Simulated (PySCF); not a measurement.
Stretching AcC

Set-up: Ac ANO-RCC-VDZP, C ANO-RCC-VDZP; spin-free X2C with a Gaussian nucleus (PySCF 2.14). Energies in eV from Ac (6d1 7s2) + C in their ground configurations at the same level. State: quartet, about 0.1 electrons in the 5f shell (Mulliken).

```json
{"R (Å)": "1.905", "PBE0": "-2.265", "CAM-B3LYP": "-1.890", "M06-L": "-2.138"}
{"R (Å)": "1.994", "PBE0": "-2.920", "CAM-B3LYP": "-2.560", "M06-L": "-2.796"}
{"R (Å)": "2.082", "PBE0": "-3.289", "CAM-B3LYP": "-2.940", "M06-L": "-3.178"}
{"R (Å)": "2.148", "PBE0": "-3.421", "CAM-B3LYP": "-3.079", "M06-L": "-3.327"}
{"R (Å)": "2.215", "PBE0": "-3.456", "CAM-B3LYP": "-3.119", "M06-L": "-3.384"}
{"R (Å)": "2.281", "PBE0": "-3.415", "CAM-B3LYP": "-3.082", "M06-L": "-3.370"}
{"R (Å)": "2.370", "PBE0": "-3.271", "CAM-B3LYP": "-2.944", "M06-L": "-3.271"}
{"R (Å)": "2.481", "PBE0": "-2.997", "CAM-B3LYP": "-2.684", "M06-L": "-3.061"}
{"R (Å)": "2.614", "PBE0": "-2.627", "CAM-B3LYP": "-2.347", "M06-L": "-2.752"}
```

Q: Put a parabola through the three lowest points of the PBE0 curve and estimate Re, k and ωe (reduced mass 11.4 u; 1 eV/Å² = 0.16022 mdyn/Å; ωe = 1302.8·√(k/μ) cm⁻¹).

A: Through R = 2.148, 2.215, 2.281 Å the second-order coefficient is 8.60 eV/Å², so Re ≈ 2.212 Å, k ≈ 2.76 mdyn/Å and ωe ≈ 640 cm⁻¹. A polynomial fit of higher order to the unrounded PBE0 energies gives Re = 2.210 Å, k = 2.82 mdyn/Å, ωe = 648 cm⁻¹; anharmonicity and rounding make the difference.

The higher-order fit for each curve: PBE0: Re = 2.210 Å, ωe = 648 cm⁻¹, De = 3.46 eV; CAM-B3LYP: Re = 2.213 Å, ωe = 650 cm⁻¹, De = 3.12 eV; M06-L: Re = 2.233 Å, ωe = 596 cm⁻¹, De = 3.39 eV.

⟨S²⟩ of the unrestricted solution departs from its pure value on part of the curve, where spin states mix. Spin–orbit coupling is left out, which matters for elements this heavy, above all for dissociation energies. The state is the lowest single determinant that the PBE0 search found; with open d or f shells the true ground state can be another one.
